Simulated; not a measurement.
Calculated with an electronic-structure code (gas phase, PBE0-D4/def2-TZVP geometries, no zero-point term in ΔE). CCSD(T)/CBS is the MP2 limit (def2-TZVPP, def2-QZVPP) plus CCSD(T) − MP2 in def2-TZVPP, frozen cores. This one scheme is used for every species. Functionals use def2-TZVPP. B3LYP here is the variant with VWN-RPA as its local correlation; programs differ in this. For Ge outer-core shells are correlated without core-valence functions, which leaves a few kJ/mol of doubt a bond. Scalar relativity is left out up to krypton. Each species was taken in one conformer, which may not be the lowest.

Consider the cleavage of the Si–Ge bond: `[OH][GeH2][SiH2]S` + `OCO` → `OCO[SiH2]S` + `[OH][GeH3]`.

`[OH][GeH2][SiH2]S`:

```xyz
10

O     1.280    0.098    1.286
Ge    0.685   -0.937   -0.059
Si   -0.954    0.511   -1.003
S    -1.832    1.526    0.658
H     1.876   -0.360    1.883
H     1.874   -1.294   -0.978
H     0.107   -2.240    0.534
H    -0.324    1.436   -1.982
H    -2.028   -0.243   -1.698
H    -0.682    1.502    1.360
```

`OCO`:

Z-matrix (Å, degrees):
```
C
O 1 1.397
O 1 1.396 2 112.9
H 1 1.095 2 105.2 3 -122.5
H 1 1.095 2 112.0 3 118.6
H 2 0.962 1 107.9 3 -61.7
H 3 0.962 1 107.9 2 -61.7
```

`OCO[SiH2]S`:

```xyz
11

O     0.081   -1.274    1.116
C     0.092    0.100    1.366
O     0.690    0.827    0.330
Si    0.309    0.578   -1.256
S    -1.784    0.351   -1.591
H     0.985   -1.602    1.155
H     0.644    0.343    2.280
H    -0.957    0.388    1.475
H     1.024   -0.610   -1.780
H     0.720    1.807   -1.967
H    -1.805   -0.911   -1.128
```

`[OH][GeH3]`:

```xyz
6

O    -0.393   -0.248   -1.291
Ge    0.274    0.134    0.318
H    -1.280   -0.611   -1.247
H     1.669    0.691    0.026
H     0.345   -1.145    1.174
H    -0.615    1.179    1.020
```

```tsv
level	ΔE (kJ/mol)	difference from CCSD(T)/CBS
PBE-D4	-61.5	18.9
r2SCAN-D4	-79.1	1.3
PBE0-D4	-67.4	13.0
B3LYP-D4	-80.1	0.3
ωB97X-V	-82.6	-2.2
ωB97M-V	-84.4	-4.0
B2PLYP	-84.6	-4.2
PBE	-61.0	19.4
r2SCAN	-78.8	1.6
PBE0	-67.1	13.3
B3LYP	-79.7	0.7
HF/def2-TZVPP	-101.8	-21.4
MP2/def2-TZVPP	-87.6	-7.2
SCS-MP2/def2-TZVPP	-91.2	-10.8
CCSD/def2-TZVPP	-85.0	-4.6
CCSD(T)/def2-TZVPP	-83.2	-2.8
HF/def2-QZVPP	-104.2	-23.8
MP2/def2-QZVPP	-86.8	-6.4
SCS-MP2/def2-QZVPP	-90.7	-10.3
HF/CBS(def2)	-104.5	-24.1
MP2/CBS(def2)	-84.8	-4.4
CCSD/CBS(def2)	-82.3	-1.9
CCSD(T)/CBS	-80.4	0
```

Largest T1 diagnostic among the species: 0.012.

From PBE to PBE0 (25 % exact exchange), in def2-TZVPP and without D4, ΔE moves by −6.1 kJ/mol. In def2-TZVPP, CCSD(T) changes the Hartree–Fock value by +18.7 kJ/mol (the triples alone add +1.9 kJ/mol) and MP2 changes it by +14.3 kJ/mol.

CCSD(T)/CBS has its own doubt, a few kJ/mol and more with outer-core shells, so smaller differences from it don't rank the levels.

Wall times of runs on species here (6 to 11 atoms): B97M-V/def2-TZVPP single point, 1.1 s on 4 threads; PBE0-D4/def2-TZVPP single point (4 runs), 0.4 to 3 s each on 2 to 4 threads; r2SCAN-D4/def2-TZVPP single point (4 runs), 0.75 to 4.5 s each on 2 to 4 threads; PBE0-D4/def2-TZVP vibrational analysis, 11 s on 4 threads; MP2/def2-QZVPP single point (2 runs), 17 to 22 s each on 4 threads; CCSD(T)/def2-TZVPP single point (4 runs), 2.5 s to 2.7 min each on 2 to 4 threads. They ran on various AMD EPYC, Arm Neoverse and Intel Xeon processors. The hosts were shared, so the times are rough. The program was a development build.
